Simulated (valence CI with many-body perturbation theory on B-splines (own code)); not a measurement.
# From CI to CI+MBPT in Mc⁷⁶⁺

Computed by relativistic CI+MBPT: three valence electrons over a frozen Dirac-Fock core [Kr], a basis of 9 s, 9 p, 10 d, 8 f, 5 g, 3 h, 1 i functions for each j, with the one-electron correlation potential Σ1 (screened to all orders), the two-electron term Σ2, the three-electron term Σ3, Breit, model QED; selected single and double excitations, second order for the rest (own B-spline code, finite nucleus).

No measured spectrum was set against this ion. As an estimate, large intervals hold to a few tenths of a per cent, small ones and those within an open d or f shell to about a per cent. The list stops below the first excitations out of the core. Only levels of the ground parity were solved; by the run's estimate the other parity begins above the list, which can be wrong where configurations are misplaced. The start configuration was taken from a lighter ion of the sequence.

Each rung adds one term. CI alone is the Dirac-Coulomb CI over the frozen core; QED comes last and gives the full result, which names the levels. Energies are above (4d3/2^3) J=3/2 on the same rung, in eV.

Levels are named by their leading jj configuration (3d3/2^4 stands for four electrons in 3d with j = 3/2), which in mixed levels can hold well under half, so a name can repeat and another be missing. Letters in brackets count levels of one name in rising energy.

| Level | CI alone | + Σ1 | + Σ2 | + Σ3 | + Breit | Full |
| --- | --- | --- | --- | --- | --- | --- |
| (4d3/2^2 4d5/2) J=5/2 [a] | 177.98 | 178.32 | 178.58 | 178.59 | 175.94 | 176.30 |
| (4d3/2^2 4d5/2) J=3/2 | 181.64 | 181.99 | 182.18 | 182.23 | 179.74 | 180.09 |
| (4d3/2^2 4d5/2) J=9/2 | 186.32 | 186.67 | 186.55 | 186.55 | 183.16 | 183.52 |
| (4d3/2^2 4d5/2) J=7/2 | 186.71 | 187.06 | 187.03 | 187.00 | 183.87 | 184.23 |
| (4d3/2^2 4d5/2) J=1/2 | 185.94 | 186.29 | 186.43 | 186.48 | 183.89 | 184.25 |
| (4d3/2^2 4d5/2) J=5/2 [b] | 204.32 | 204.66 | 204.50 | 204.44 | 201.92 | 202.27 |

(1) How does the ionisation energy move along the ladder, and which term matters most?

Answers

(1) CI alone 6138.4, + Σ1 6141.8, + Σ2 6144.1, + Σ3 6144.1, + Breit 6136.6, + QED 6136.9 eV. The largest step is Breit, -7.5 eV.

Run time: the run behind this took 50 s on one thread of Arm Neoverse V1. The host was shared, so the time is rough.
